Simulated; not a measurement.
Dispersion coefficients C6 (hartree bohr^6) between ground-configuration atoms and ions, from the Casimir-Polder integral (3/pi) of alpha_A(iw) alpha_B(iw). All-electron calculation, non-relativistic Kohn-Sham, LDA (Slater exchange, VWN5 correlation), spin-polarised, spherical densities, point nucleus; open shells are filled with parallel spins first (spin-orbit coupling, left out, can overturn this in heavy ions). Program: a radial shooting solver on a logarithmic mesh with Libxc functionals. Response by self-consistent Sternheimer equations with the Hartree and adiabatic LDA kernel. For heavy and open-shell atoms this level of theory can miss by tens of per cent.

C6,Ag+,Ni3+,Li,Mg,Sn,Br+,Ru2+,Mo+,Xe,Cr
Ag+,59.99,,,,,,,,,
Ni3+,14.88,4.135,,,,,,,,
Li,148.1,27.42,1142,,,,,,,
Mg,145.6,28.73,782.9,622.8,,,,,,
Sn,174.7,37.19,725.5,621.4,657.0,,,,,
Br+,68.08,16.01,184.4,179.3,210.3,79.18,,,,
Ru2+,50.85,12.74,119.9,119.4,144.9,57.43,43.17,,,
Mo+,87.67,20.26,277.3,254.6,287.2,102.4,73.63,135.1,,
Xe,131.7,30.02,401.9,378.6,431.0,155.1,110.6,203.3,307.8,
Cr,147.5,30.42,736.4,588.7,597.1,179.0,121.7,251.0,373.0,561.1

Static polarisabilities (bohr^3): Ag+ ([Kr] 4d10) 10.12, Ni3+ ([Ar] 3d7) 1.744, Li ([He] 2s1) 143.6, Mg ([Ne] 3s2) 71.38, Sn ([Kr] 4d10 5s2 5p2) 59.67, Br+ ([Ar] 3d10 4s2 4p4) 12.69, Ru2+ ([Kr] 4d6) 8.072, Mo+ ([Kr] 4d5) 20.84, Xe ([Xe]) 28.78, Cr ([Ar] 3d5 4s1) 68.26. The combination rule 2 Ca Cb / ((alpha_b/alpha_a) Ca + (alpha_a/alpha_b) Cb) gives 377.9 for Xe-Mg, against 378.6 from the integral.

Cost: 10 timed runs behind this needed 0.32 to 3.4 s of wall time each (median 2.5 s), on one thread (processor not recorded).
